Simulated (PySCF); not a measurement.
A PySCF script (with the pyscf-properties extension) for the NMR shieldings of `InChI=1S/C5H16Si3/c1-2-5(7)3-8-4-6/h2,5H,1,3-4,8H2,6-7H3/t5-/m0/s1`, on a GFN2-xTB geometry:

```python
import basis_set_exchange as bse
import numpy as np
from pyscf import gto, dft
from pyscf.prop import nmr

atoms = """
C    -3.364520   -0.262270    1.434994
C    -2.311629   -0.424655    0.652830
C    -1.474019    0.678918    0.109445
Si   -1.889424    0.918697   -1.744447
C     0.018470    0.460592    0.383846
Si    0.827666   -1.125767   -0.283531
C     2.695571   -1.031194    0.061375
Si    3.629749    0.405645   -0.751683
H    -3.686510    0.715796    1.755795
H    -3.951778   -1.093162    1.788032
H    -2.012671   -1.418087    0.346436
H    -1.771846    1.606960    0.616395
H    -0.934808    1.867183   -2.323542
H    -3.246450    1.464200   -1.832405
H    -1.836959   -0.353212   -2.463825
H     0.566523    1.316089   -0.018885
H     0.172122    0.488108    1.467940
H     0.304182   -2.326121    0.390729
H     0.603847   -1.261132   -1.729320
H     2.858600   -0.991843    1.138706
H     3.142839   -1.966859   -0.272654
H     3.204722    1.683994   -0.173913
H     3.374974    0.414833   -2.193776
H     5.069613    0.253053   -0.517519
"""
names = dict.fromkeys(["C", "Si", "H"], "pcSseg-1")
basis = {el: gto.basis.parse(bse.get_basis(n, elements=[el], fmt="nwchem")) for el, n in names.items()}
mol = gto.M(atom=atoms, basis=basis, charge=0, verbose=0)
mf = dft.RKS(mol, xc="PBE0")
mf.grids.level = 2
mf.grids.alignment = dft.numint.BLKSIZE   # the property module wants whole blocks of grid points
mf.conv_tol = 1e-9
mf.kernel()

calc = nmr.RKS(mf)   # GIAO
C = mf.mo_coeff
Co = C[:, mf.mo_occ > 0]
resp = mf.gen_response(singlet=True, hermi=2)
def vind(x):   # induced exchange potential for any number of trial vectors
    d = np.einsum("pi,xij,qj->xpq", C, 2 * x.reshape(-1, C.shape[1], Co.shape[1]), Co, optimize=True)
    return np.einsum("xpq,pi,qj->xij", resp(d - d.transpose(0, 2, 1)), C, Co, optimize=True).ravel()
mo1, _ = nmr.rhf.solve_mo1(calc, with_cphf=vind)
sigma = calc.kernel(mo1)
for i, s in enumerate(sigma):   # ppm
    print("%2d %-2s %9.2f" % (i, mol.atom_pure_symbol(i), np.trace(s) / 3))
```

Question: Give the expected output.

Answer: 
```
 0 C      68.68
 1 C      37.39
 2 C     155.04
 3 Si    411.14
 4 C     168.59
 5 Si    398.18
 6 C     200.43
 7 Si    423.34
 8 H      26.33
 9 H      26.58
10 H      25.51
11 H      29.21
12 H      27.81
13 H      28.03
14 H      27.77
15 H      30.37
16 H      30.45
17 H      27.10
18 H      27.29
19 H      32.01
20 H      31.92
21 H      27.77
22 H      27.84
23 H      27.60
```

These numbers come from an equivalent density-fitted implementation of the same equations, which agrees with the script to about 0.01 ppm for H and up to a few tenths of a ppm for heavy atoms, so last digits may differ.

Question: Turn these shieldings into chemical shifts. References, each an isolated molecule treated in the same way: TMS for ¹³C (σref 186.93), ²⁹Si (σref 349.16), ¹H (σref 31.72).

Answer: Averaging equivalent atoms: C 1: 149.5; C 0: 118.2; C 2: 31.9; C 4: 18.3; C 6: -13.5; Si 5: -49.0; Si 3: -62.0; Si 7: -74.2; H 10: 6.21; H 8: 5.38; H 9: 5.13; H 17: 4.62; H 18: 4.42; H 21/22/23: 3.98; H 12/13/14: 3.84; H 11: 2.51; H 15: 1.35; H 16: 1.27; H 20: -0.20; H 19: -0.30 ppm. 

Size and cost of the density-fitted run: 237 basis functions, 110 s wall time on 1 thread of an Arm Neoverse N1, shared host; peak memory 1.1 GiB.
